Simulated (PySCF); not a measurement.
Si(vinyl)2(NHEt)2, C₈H₁₈N₂Si.
Bonds: Si1–C2, Si1–C7, Si1–N12, Si1–N21, C2–C3, C7–C8, N12–C13, C13–C14, N21–C22, C22–C23. Hydrogens: H4 on C2; H5, H6 on C3; H9 on C7; H10, H11 on C8; H15 on N12; H16, H17 on C13; H18, H19, H20 on C14; H24 on N21; H25, H26 on C22; H27, H28, H29 on C23.

Lines to be assigned: C 1s: 289.50 (area 2), 289.91 (area 2), 290.25 (area 2), 291.14 (area 2) eV; N 1s: 403.74 eV; Si 1s: 1846.08 eV; Si 2p3/2: 106.07 eV.

Theory: delta-SCF UKS SCAN, pcX-2 on the ionised atom, pcseg-1 elsewhere, spin-free X2C (PySCF 2.14.0). The structure is a single PBE0-D3(BJ)/def2-SVP conformer in the gas phase; no vibrational or solvent corrections.

(1) Which carbon gives which C 1s line?

Results:

(1) 289.50 eV: C2/C7 (carbon bonded to C, Si and H); 289.91 eV: C3/C8 (carbon bonded to C and 2 H); 290.25 eV: C14/C23 (carbon bonded to C and 3 H); 291.14 eV: C13/C22 (carbon bonded to C, N and 2 H). The listed C 1s values span 1.64 eV, from C2/C7 (bonded to C, H and Si) to C13/C22 (bonded to N, C and 2 H). The widest gap between neighbouring values is 0.89 eV, between 290.25 and 291.14 eV.

Bonded neighbours of each site: Si1: 2 N and 2 C; C2/C7: C, H and Si; C3/C8: C and 2 H; N12/N21: C, H and Si; C13/C22: N, C and 2 H; C14/C23: C and 3 H.

Question: Which photon energy gives electrons from C 1s of C13/C22 a kinetic energy of 50 eV, and what is their de Broglie wavelength?

Answer: hν = 291.14 + 50 = 341.14 eV, recoil neglected; λ = 12.264 Å/√(E/eV) = 1.73 Å.

The first atom of each set that the bonding makes equivalent was ionised and stands for the set. Spin–orbit and ligand-field terms were added within each 2p shell after the spin-free SCF. 2p1/2 minus 2p3/2 (ligand field included): Si 0.62 eV.

The PySCF run behind this (29 atoms in its input) took 2.2 min of wall time on 2 threads of Intel Xeon at 2.6 GHz, with a peak memory of 1.7 GiB. The host was shared with other jobs.
